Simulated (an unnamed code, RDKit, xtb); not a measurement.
Species: (E)-1,3,3,3-tetrafluoroprop-1-ene, C₃H₂F₄, charge 0, multiplicity 1. SMILES: F/C=C/C(F)(F)F

Atoms: F1, C2, C3, C4, F5, F6, F7, H8, H9. Bonds: F1-C2, C2-C3, C2-H8, C3-C4, C3-H9, C4-F5, C4-F6, C4-F7.

Optimised bond lengths (Å) and angles (degrees) at several levels: GFN-FF with xtb; MMFF94 with RDKit; UFF with RDKit; GFN1-xTB with xtb; GFN2-xTB with xtb; B3LYP-D3(BJ)/def2-TZVP with the unnamed code; wB97X-V/def2-TZVP with the unnamed code.

```csv
coordinate,GFN-FF,MMFF94,UFF,GFN1-xTB,GFN2-xTB,B3LYP-D3(BJ)/def2-TZVP,wB97X-V/def2-TZVP
F1-C2,1.340,1.345,1.358,…,1.324,1.336,1.334
C2-C3,1.318,1.333,1.338,…,1.322,1.320,1.319
C2-H8,1.081,1.082,1.085,…,1.082,1.081,1.085
C3-C4,1.502,1.481,1.505,…,1.493,1.488,1.492
C4-F5,1.345,1.355,1.382,…,1.342,1.351,1.346
C4-F7,1.344,1.356,1.385,…,1.339,1.348,1.345
F1-C2-C3,122.4,121.2,119.8,…,121.5,121.3,121.2
F1-C2-H8,117.2,111.4,118.7,…,112.8,112.9,113.0
C3-C2-H8,120.4,127.4,121.5,…,125.7,125.8,125.8
C2-C3-C4,122.3,124.6,123.2,…,122.0,121.9,121.4
C2-C3-H9,119.7,119.5,118.8,…,122.7,121.7,121.9
```

### Question
Complete the blanks.

### Answer

- F1-C2, GFN1-xTB: 1.320
- C2-C3, GFN1-xTB: 1.323
- C2-H8, GFN1-xTB: 1.084
- C3-C4, GFN1-xTB: 1.494
- C4-F5, GFN1-xTB: 1.338
- C4-F7, GFN1-xTB: 1.338
- F1-C2-C3, GFN1-xTB: 120.8
- F1-C2-H8, GFN1-xTB: 112.7
- C3-C2-H8, GFN1-xTB: 126.6
- C2-C3-C4, GFN1-xTB: 122.1
- C2-C3-H9, GFN1-xTB: 122.2
